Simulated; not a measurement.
Calculated with an electronic-structure code (gas phase, PBE0-D4/def2-TZVP geometries, no zero-point term in ΔE). CCSD(T)/CBS is the MP2 limit (def2-TZVPP, def2-QZVPP) plus CCSD(T) − MP2 in def2-TZVPP, frozen cores. This one scheme is used for every species. Functionals use def2-TZVPP. One conformer a species, not always the lowest.

`C[Si](N)(O)S` + H₂O → `N[Si](O)(O)S` + CH₄  (formal hydrolysis of the Si–C bond)

```csv
level,ΔE (kJ/mol),difference from CCSD(T)/CBS
LDA (SPW92),-115.7,0.8
r2SCANh-D4,-123.4,-6.9
CAM-B3LYP-D4,-126.0,-9.5
PBE-QIDH,-119.4,-2.9
revPBE,-113.3,3.2
BLYP,-124.6,-8.1
r2SCAN,-124.4,-7.9
MP2/def2-SVP,-122.5,-6.0
HF/def2-TZVPP,-137.0,-20.5
SCS-MP2/def2-TZVPP,-123.2,-6.7
CCSD/def2-TZVPP,-121.5,-5.0
CCSD(T)/def2-TZVPP,-119.7,-3.2
MP2/def2-QZVPP,-118.2,-1.7
SCS-MP2/def2-QZVPP,-121.4,-4.9
HF/CBS(def2),-136.9,-20.4
CCSD/CBS(def2),-118.3,-1.8
CCSD(T)/CBS,-116.5,0
```

Problem. What do rigid-rotor, harmonic-oscillator terms from PBE0-D4/def2-TZVP frequencies (298.15 K, 1 bar) make of the CCSD(T)/CBS value? (An estimate is asked.)

Solution. Computed: ΔZPE = +3.7 kJ/mol, ΔH = -114.8 kJ/mol, ΔS = -19 J/(mol·K), ΔG = -109.1 kJ/mol.

Largest T1 diagnostic among the species: 0.011.

At CCSD(T), def2-SVP lies −3.9 kJ/mol from the extrapolated value and def2-TZVPP −3.2 kJ/mol. Leaving LDA and LC-ωPBE aside and taking each functional with its dispersion term where it has one, the values, not all of them listed here, spread over 17.3 kJ/mol, from BHLYP-D4 to revPBE-D4.

CCSD(T)/CBS has its own doubt, a few kJ/mol and more with outer-core shells, so smaller differences from it don't rank the levels.

Wall-clock times of runs on species here (3 to 12 atoms): revPBE-D4/def2-TZVPP single point (4 runs), 0.2 to 2.4 s each on 2 to 4 threads; CAM-B3LYP-D4/def2-TZVPP single point (4 runs), 0.25 to 4.1 s each on 2 to 4 threads; CCSD(T)/def2-QZVPP single point (2 runs), 1.4 to 4.8 s each on 2 threads; CCSD(T)/def2-TZVPP single point (4 runs), 0.3 s to 2.8 min each on 2 to 4 threads. They ran on Arm Neoverse V1 or Arm Neoverse V2 (where recorded). Some hosts were shared with other jobs. The program was a development build.
